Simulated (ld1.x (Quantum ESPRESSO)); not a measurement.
LDA (PZ) ultrasoft dataset for astatine, fully relativistic all-electron reference.

```
Element                 : At
Generator               : ld1.x (Quantum ESPRESSO) 7.5
Type                    : ultrasoft
Functional              : LDA (PZ)
Relativity              : fully relativistic
Frozen core             : [Xe] 4f14 5d10
Valence charge          : 7
Reference configuration : 6s2 6p3 (charge +2)
Partial waves           : 6s (bound): rcut 1.20, rcutus 1.40 bohr; 6s channel at -2.4 Ry: rcut 1.20, rcutus 1.40 bohr; 6p (bound): rcut 1.65, rcutus 1.80 bohr; 6p channel at -1.35 Ry: rcut 1.65, rcutus 1.80 bohr; 6d channel at 0.05 Ry: rcut 1.25, rcutus 1.40 bohr; 6d channel at 0.95 Ry: rcut 1.25, rcutus 1.40 bohr
Local potential         : all-electron potential smoothed inside 1.35 bohr (lloc = -2)
Core correction         : a·sin(br)/r model core inside 0.70 bohr
Augmentation charge     : built from norm-conserving waves at rcut, not smoothed further
```

Open shells are filled in proportion to 2j + 1 (rel_dist='average').

All-electron outer shells of the reference configuration (LDA (PZ), scalar-relativistic, ld1.x):

```
shell  level (eV)  outermost node (bohr)  outermost maximum (bohr)
   6s      -37.60                   0.93                      1.68
   6p      -23.36                   1.07                      2.05
```

Question: Does the generator finish with these settings?

Answer: No. ld1.x (Quantum ESPRESSO) 7.5 stopped with "chargeps: negative rho": the pseudo-density turned negative during the self-consistent test, most likely because a state had been found with a wrong node count and its wave set to zero before. Before that it printed "Warning: n=1, l=0 expected 0 nodes, found 1".

Run time: the calculation behind this lasted 0.93 s of wall time on one thread (processor not recorded).
